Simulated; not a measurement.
The numbers below are computed, except where a source is named.
All-electron atom: Fm43+ in [Kr] 4d10 4f11. Level of theory: non-relativistic Kohn-Sham, LB94 model potential, spin-polarised, spherical densities, point nucleus; open shells are filled with parallel spins first (spin-orbit coupling, left out, can overturn this in heavy ions); relativity is left out, which matters for an element this heavy (a radial shooting solver on a logarithmic mesh with Libxc functionals).

Unscreened Slater integrals over Kohn-Sham orbitals (eV). They are taken over the spin-up orbitals.

| integral | value |
|---|---|
| F0(4f,4f) | 87.442 |
| F2(4f,4f) | 46.489 |
| F4(4f,4f) | 30.376 |
| F6(4f,4f) | 22.236 |
| F0(4f,4d) | 82.562 |
| F2(4f,4d) | 41.017 |
| F4(4f,4d) | 26.542 |
| G1(4f,4d) | 41.737 |
| G3(4f,4d) | 28.810 |
| G5(4f,4d) | 21.166 |
| F0(4f,4p) | 80.927 |
| F2(4f,4p) | 40.138 |
| G2(4f,4p) | 30.297 |
| G4(4f,4p) | 22.488 |
| F0(4d,4d) | 79.753 |
| F2(4d,4d) | 40.872 |
| F4(4d,4d) | 27.778 |
| F0(4d,4p) | 78.314 |
| F2(4d,4p) | 40.282 |
| G1(4d,4p) | 49.056 |
| G3(4d,4p) | 31.656 |
| F0(4p,4p) | 77.205 |
| F2(4p,4p) | 40.532 |

Derived for the open shells (J is the average intra-shell exchange parameter used in DFT+U). 4f: F4/F2 = 0.653, F6/F2 = 0.478, J = (286 F2 + 195 F4 + 250 F6)/6435 = 3.851 eV.

The run behind this took 0.16 s (wall time) on one thread (processor not recorded).
